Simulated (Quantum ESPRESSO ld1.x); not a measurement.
Species: Cf XI. Configuration: [Hg] 5f6 6p2 (the NIST ground configuration). All-electron calculation, scalar-relativistic Kohn-Sham, revPBE, spin-unpolarised, spherical densities, point nucleus. Program: ld1.x of Quantum ESPRESSO 7.5.

Normalised radial functions P(r) = r R(r), r in bohr:

```
   r/bohr * 4f, o 5d (the largest magnitude, 1.87, reaches the edge; | marks zero, & curves that meet)
0.0005914                             &
 0.000683                             &
0.0007888                             &
 0.000911                             &
 0.001052                             &
 0.001205                             &
 0.001392                             &
 0.001608                             &
 0.001857                             &
 0.002144                             &
 0.002476                             &
  0.00286                             &
 0.003303                             &
 0.003814                             &
 0.004405                             &
 0.005047                             &
 0.005829                             &
 0.006731                             &
 0.007774                             &
 0.008978                             &
  0.01037                             &
  0.01197                             &
  0.01383                             &
  0.01597                             *o
  0.01844                             *o
   0.0213                             *o
   0.0244                             * o
  0.02818                             * o
  0.03255                             *  o
  0.03759                             |*  o
  0.04341                             |*   o
  0.05014                             | *   o
   0.0579                             |  *   o
  0.06687                             |   *   o
  0.07723                             |    *  o
  0.08919                             |      *o
   0.1022                             |      o  *
    0.118                             |   o        *
   0.1363                             |o              *
   0.1574                          o  |                   *
   0.1818                       o     |                      *
   0.2099                   o         |                         *
   0.2424                  o          |                          *
     0.28                   o         |                          *
   0.3234                      o      |                        *
   0.3735                            o|                     *
   0.4313                             |    o            *
   0.4941                             |           o *
   0.5707                             |         *      o
    0.659                             |     *            o
   0.7611                             |  *               o
    0.879                             | *              o
    1.015                             |*           o
    1.172                             *        o
    1.354                             *    o
    1.564                             *  o
    1.806                             *o
    2.069                             *o
    2.389                             &
    2.759                             &
    3.187                             &
     3.68                             &
     4.25                             &
```

4f: eigenvalue -676.46 eV, 0 radial nodes, <r> = 0.315 bohr, 90 % of the charge inside 0.484 bohr. 5d: eigenvalue -282.78 eV, 2 radial nodes at r = 0.143, 0.385 bohr, <r> = 0.758 bohr, 90 % of the charge inside 1.09 bohr.

Cost: the calculation behind this took 0.88 s on one thread of Intel Xeon at 2.6 GHz. The host was shared with other jobs, which can slow a run.
